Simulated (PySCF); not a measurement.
Molecule: `InChI=1S/C5H4FN/c6-5-2-1-3-7-4-5/h1-4H`.

Molfile (atoms numbered from 1):
```
C5H4FN
     RDKit          3D

 11 11  0  0  0  0  0  0  0  0999 V2000
    2.3865    0.1711    0.0514 F   0  0  0  0  0  0  0  0  0  0  0  0
    1.0705   -0.0102    0.0134 C   0  0  0  0  0  0  0  0  0  0  0  0
    0.2111    1.0792    0.0280 C   0  0  0  0  0  0  0  0  0  0  0  0
   -1.1559    0.8179   -0.0098 C   0  0  0  0  0  0  0  0  0  0  0  0
   -1.5839   -0.5091   -0.0601 C   0  0  0  0  0  0  0  0  0  0  0  0
   -0.7480   -1.5442   -0.0756 N   0  0  0  0  0  0  0  0  0  0  0  0
    0.5569   -1.3043   -0.0398 C   0  0  0  0  0  0  0  0  0  0  0  0
    0.6138    2.0934    0.0682 H   0  0  0  0  0  0  0  0  0  0  0  0
   -1.8808    1.6347    0.0002 H   0  0  0  0  0  0  0  0  0  0  0  0
   -2.6536   -0.7433   -0.0892 H   0  0  0  0  0  0  0  0  0  0  0  0
    1.2447   -2.1573   -0.0528 H   0  0  0  0  0  0  0  0  0  0  0  0
  1  2  1  0
  2  3  1  0
  3  4  2  0
  4  5  1  0
  5  6  2  0
  6  7  1  0
  7  2  2  0
  3  8  1  0
  4  9  1  0
  5 10  1  0
  7 11  1  0
M  END
```

Geometry PBE0-D3(BJ)/def2-SVP throughout; GIAO in PySCF 2.14, gas phase, one conformer, non-relativistic; equivalent atoms averaged; basis pcSseg-1.

Question: How do the absolute shieldings σ depend on the functional? (a selection of nuclei; ppm; last column core-seconds on shared hosts with different chips, so compare them loosely; the GGAs took longer than the global hybrids here, which isn't the general rule, and the cause wasn't traced)

Answer: 
```csv
functional,kind,F1,C5,C7,C3,C4,N6,H11,H8,H9,core-s
HF,Hartree–Fock,361.7,36.5,43.1,58.4,62.0,-116.1,22.74,23.90,24.35,5.4
BLYP,GGA,279.0,26.8,33.3,51.2,47.8,-109.9,22.89,24.32,24.39,20
BP86,GGA,280.3,32.1,38.3,56.2,52.9,-101.2,22.71,24.13,24.18,22
OPBE,GGA,280.4,43.7,49.5,66.6,63.2,-81.8,22.62,24.03,24.02,19
B3LYP,global hybrid,300.6,28.0,34.7,52.0,49.7,-113.0,22.80,24.14,24.28,14
PBE0,global hybrid,303.6,33.7,40.1,57.4,55.3,-105.9,22.57,23.89,24.02,18
WP04,global hybrid,304.1,21.2,27.9,44.7,43.6,-113.8,23.16,24.45,24.60,14
BHandHLYP,global hybrid,327.2,30.2,36.9,53.5,53.2,-116.5,22.72,23.96,24.21,14
```

Question: Which nucleus among those listed moves most, in ppm?

Answer: F1 (aryl fluorine): from 279.0 ppm with BLYP to 361.7 ppm with HF. The smallest spread is 0.56 ppm, at H8. Proton shifts span only some 12 ppm, so a few tenths of a ppm matter as much there as several ppm in carbon.
